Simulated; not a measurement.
All-electron atom: Pd6+ in [Ar] 3d10 4s2 4p5 4d5 (not the ground configuration). Method: scalar-relativistic Kohn-Sham, r2SCAN, spin-polarised, spherical densities, finite nucleus; open shells are filled with parallel spins first (spin-orbit coupling, left out, can overturn this in heavy ions); meta-GGA in the generalised Kohn-Sham scheme; Fermi nuclear charge, rms radius 4.5318 fm; computed with a radial shooting solver on a logarithmic mesh with Libxc functionals.

Unscreened Slater integrals over Kohn-Sham orbitals (hartree). They are taken over the spin-up orbitals.

| integral | value |
|---|---|
| F0(4d,4d) | 0.78518 |
| F2(4d,4d) | 0.40548 |
| F4(4d,4d) | 0.27104 |
| F0(4d,4p) | 0.84047 |
| F2(4d,4p) | 0.43231 |
| G1(4d,4p) | 0.54808 |
| G3(4d,4p) | 0.34110 |
| F0(4d,4s) | 0.86392 |
| G2(4d,4s) | 0.41511 |
| F0(4d,3d) | 1.0388 |
| F2(4d,3d) | 0.22442 |
| F4(4d,3d) | 0.10184 |
| G0(4d,3d) | 0.073663 |
| G2(4d,3d) | 0.085327 |
| G4(4d,3d) | 0.064906 |
| F0(4p,4p) | 0.91106 |
| F2(4p,4p) | 0.48361 |
| F0(4p,4s) | 0.94181 |
| G1(4p,4s) | 0.64491 |
| F0(4p,3d) | 1.1714 |
| F2(4p,3d) | 0.28435 |
| G1(4p,3d) | 0.091082 |
| G3(4p,3d) | 0.088885 |
| F0(4s,4s) | 0.97663 |
| F0(4s,3d) | 1.2392 |
| G2(4s,3d) | 0.10226 |
| F0(3d,3d) | 2.5480 |
| F2(3d,3d) | 1.2672 |
| F4(3d,3d) | 0.80791 |

Derived for the open shells (J is the average intra-shell exchange parameter used in DFT+U). 4p: J = F2/5 = 0.09672 hartree. 4d: Racah B = F2/49 - 5 F4/441 = 0.005202 hartree, C = 35 F4/441 = 0.02151 hartree, C/B = 4.13, F4/F2 = 0.668, J = (F2 + F4)/14 = 0.04832 hartree.

The run behind this needed 0.17 s (wall time) on one thread (processor not recorded).
